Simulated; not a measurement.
`[CH3][Ga]([Cl])[SeH]` + H–F → `[F][Ga]([Cl])[SeH]` + CH₄ at 500 K and 1 bar (ligand exchange at a Ga–C bond).

Calculated with an electronic-structure code (gas phase, PBE0-D4/def2-TZVP geometries, no zero-point term in ΔE). CBS: MP2 limit from def2 TZ/QZ plus the TZ coupled-cluster correction, frozen cores. This one scheme is used for every species. For Ga, Se outer-core shells are correlated without core-valence functions, which leaves a few kJ/mol of doubt a bond. Scalar relativity is left out up to krypton. One conformer a species, not always the lowest.

```csv
species,CCSD(T)/CBS energy (Eh),H − E (kJ/mol),S (J/(mol·K))
`[CH3][Ga]([Cl])[SeH]`,-4824.99198,164.7,436.2
H–F,-100.39570,39.4,188.7
`[F][Ga]([Cl])[SeH]`,-4884.95419,68.1,399.1
CH₄,-40.46206,135.6,206.8
```

H − E and S are ideal-gas, rigid-rotor, harmonic terms from PBE0-D4/def2-TZVP, for one conformer and one mirror image of each species. 1 Eh = 2625.50 kJ/mol, R = 8.31446 J/(mol·K).

Question: By hand: ΔE, ΔH, ΔS and ΔG.

Answer: ΔE = (-4884.95419) + (-40.46206) − (-4824.99198) − (-100.39570) = -0.02857 Eh = -75.0 kJ/mol. Δ(H − E) = 68.1 + 135.6 − 164.7 − 39.4 = -0.4, so ΔH = -75.4 kJ/mol. ΔS = 399.1 + 206.8 − 436.2 − 188.7 = -19.0 J/(mol·K). ΔG = -75.4 − 500 × (-19.0)/1000 = -65.9 kJ/mol.

Question: By hand: the equilibrium constant, and the temperature at which ΔG would vanish if ΔH and ΔS stayed fixed.

Answer: log₁₀ K = −ΔG/(RT ln 10) = 6.9. ΔG = 0 at ΔH/ΔS = 3968 K, far beyond where these terms or the molecules hold.

ΔH outweighs TΔS. A doubt of 5 kJ/mol in ΔE shifts log₁₀ K by 0.5 here. Other conformers and mirror images would add mixing entropy, several J/(mol·K) or more a flexible species. Modes under 60 cm⁻¹, often nearly free rotors, make the harmonic entropy too high. These are equilibria of isolated gas molecules and say nothing of rates. Largest T1 diagnostic: 0.012 (customary marks: 0.02 for closed shells, 0.045 for open ones).

Wall-clock times of runs on species here (2 to 8 atoms): PBE0-D4/def2-TZVP relaxation (4 runs), 0.76 to 58 s each; PBE0-D4/def2-TZVP vibrational analysis (4 runs), 1.2 s to 1.7 min each. They ran on 2 to 4 threads of AMD EPYC 7B13 or Intel Xeon Platinum 8488C (where recorded). Some hosts were shared with other jobs. The program was a development build.
